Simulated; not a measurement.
Computed with an electronic-structure code on PBE0-D4/def2-TZVP structures; ΔE is electronic, products minus reactants. CCSD(T)/CBS is the MP2 limit (def2-TZVPP, def2-QZVPP) plus CCSD(T) − MP2 in def2-TZVPP, frozen cores. DFT in def2-TZVPP. Elements past krypton have def2 core potentials. For Ge, In outer-core shells are correlated without core-valence functions, which leaves a few kJ/mol of doubt a bond. Scalar relativity is left out up to krypton. Each species was taken in one conformer, which may not be the lowest.

Consider the ligand exchange at the In–N bond: `C[N]([GeH3])[InH2]` + `CC(C)(C)N` → `CC(C)(C)[NH][InH2]` + `C[NH][GeH3]`.

```csv
level,ΔE (kcal/mol)
B97M-V,2.3
BLYP,2.0
r2SCAN0,2.4
BHLYP,2.2
```

**Question.** What does CCSD(T)/CBS give? (An estimate is asked.)

**Answer.** The program gave: +2.6 kcal/mol. The listed levels differ from it by -0.3, -0.6, -0.2, -0.4 kcal/mol.

Largest T1 diagnostic among the species: 0.015.

Leaving LDA and LC-ωPBE aside and taking each functional with its dispersion term where it has one, the values, not all of them listed here, spread over 1.1 kcal/mol, from BLYP-D4 to PBE-QIDH.

CCSD(T)/CBS has its own doubt, a few kJ/mol and more with outer-core shells, so smaller differences from it don't rank the levels.

Wall times of runs on species here: PBE0-D4/def2-TZVP vibrational analysis (3 runs), 88 s to 5.1 min each. They ran on 2 to 4 threads of AMD EPYC 7R13 (where recorded), plus one NVIDIA H100 GPU for one of the runs. Some shared hosts and GPUs; development build.
